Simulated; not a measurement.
Ionisation ladder of magnesium, from Mg I to Mg XII. Each ion is in the ground configuration listed by NIST, and IE = E(next ion) - E(this ion), with E = 0 for the bare nucleus. Method: non-relativistic Kohn-Sham, LDA (Slater exchange, Perdew-Wang correlation), spin-unpolarised, spherical densities, point nucleus; computed with a radial shooting solver on a logarithmic mesh with Libxc functionals.

species,configuration,E (hartree),"IE, Delta-SCF (eV)",-e(HOMO) (eV),HOMO,<r> HOMO (bohr),"IE, NIST (eV)",kind,error (eV)
Mg I,[Ne] 3s2,-199.13529,8.056,4.775,3s,3.14,7.646,exp.,+0.409
Mg II,[Ne] 3s1,-198.83925,15.019,11.503,3s,2.78,15.035,exp.,-0.017
Mg III,[Ne],-198.28733,81.305,66.851,2p,0.684,80.144,exp.,+1.162
Mg IV,[He] 2s2 2p5,-195.29941,112.32,96.296,2p,0.642,109.27,semi-emp.,+3.1
Mg V,[He] 2s2 2p4,-191.17162,146.35,128.85,2p,0.606,141.33,semi-emp.,+5.0
Mg VI,[He] 2s2 2p3,-185.79339,183.20,164.32,2p,0.576,186.8,semi-emp.,-3.6
Mg VII,[He] 2s2 2p2,-179.06108,222.65,202.51,2p,0.549,225.0,semi-emp.,-2.4
Mg VIII,[He] 2s2 2p1,-170.87876,264.42,243.18,2p,0.525,265.92,semi-emp.,-1.5
Mg IX,[He] 2s2,-161.16158,326.93,307.95,2s,0.574,327.99,semi-emp.,-1.1
Mg X,[He] 2s1,-149.14725,363.35,345.80,2s,0.561,367.49,theory,-4.1
Mg XI,[He],-135.79443,1765.6,1678.9,1s,0.130,1761.8,theory,+3.8
Mg XII,1s1,-70.90951,1929.5,1851.7,1s,0.126,1962.7,theory,-33.1

Reference values: NIST Atomic Spectra Database (exp. = measured, semi-emp. = semi-empirical, theory = theoretical value adopted there). The ionisation energy per charge of the ion left behind rises most, in proportion, at Mg XI ([He]), from 36.335 to 160.51 eV. Against the entries that are not theoretical the mean signed error is +1.0 % and the largest +5.4 %. Spin polarisation and multiplet splitting are left out, so open shells lie too high by an amount that depends on their filling.

Beside tabulated values, note that spin-unpolarised runs miss the spin-polarisation part of the exchange energy of open shells.

Run times: 12 timed runs behind this needed 0.01 to 2.8 s of wall time each (median 0.03 s), on one thread (processor not recorded).
